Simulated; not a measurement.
P IV, 12 electrons, occupied as [Ne] 3s2.

Method: non-relativistic Kohn-Sham, LB94 model potential, spin-polarised, spherical densities, point nucleus; computed with a radial shooting solver on a logarithmic mesh with Libxc functionals.

Energy parts (hartree):
part                  energy
kinetic            340.71340
electron-nucleus  -793.14173
Hartree            135.60926
(The LB94 potential has no energy functional, so no total or exchange-correlation energy is given.)

Orbitals (lengths in bohr, moments of r in powers of bohr):
| orbital | occ. | eigenvalue (hartree) | <1/r> |
|---|---|---|---|
| 1s | 2 | -79.47786 | 14.60 |
| 2s | 2 | -8.27120 | 2.801 |
| 2p | 6 | -6.51027 | 2.733 |
| 3s | 2 | -1.91051 | 0.8443 |
| 3p | 0 | -1.53742 | 0.7579 |
| 3d | 0 | -1.03855 | 0.5767 |
| 4s | 0 | -0.85113 | 0.3998 |
| 4f | 0 | -0.51096 | 0.2656 |

The highest occupied level is 3s at -51.988 eV. Summed over all electrons, <r^2> = 8.624 bohr^2, which gives a Langevin (diamagnetic) susceptibility term of -6.83 x 10^-6 cm^3/mol.

Timing: the run behind this took 2.3 s on one thread (processor not recorded).
